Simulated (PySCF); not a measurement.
**Radial density of Am²⁺ (americium, charge +2)**

MN15, [Rn] 5f6 7s1, high-spin 8F determinant (an excited configuration). All numbers are calculated (PySCF 2.14, scalar relativity by spin-free X2C-1e, in ANO-RCC-VTZP (9s8p6d4f2g1h, 120 functions)).

| r (bohr) | 4πr²ρ (e/bohr) | 4πr²(ρα − ρβ) |
| --- | --- | --- |
| 0.0111 | 133.0 | 0.0011 |
| 0.0187 | 123.3 | 0.0012 |
| 0.0314 | 175.5 | 0.0061 |
| 0.0529 | 169.4 | 0.0001 |
| 0.0889 | 162.9 | 0.1247 |
| 0.150 | 148.4 | 0.8151 |
| 0.252 | 128.9 | 1.2748 |
| 0.423 | 68.66 | 0.0412 |
| 0.712 | 40.15 | 3.9173 |
| 1.20 | 16.51 | 4.9178 |
| 2.01 | 4.961 | 1.2569 |
| 3.39 | 0.5843 | 0.4347 |
| 5.70 | 0.04527 | 0.0452 |
| 9.58 | 0.0004128 | 0.0004 |

Densities and radii are taken from the X2C orbitals without a picture-change correction, which distorts them close to the nucleus.

Spin-orbit coupling, absent here, splits the open shell strongly.
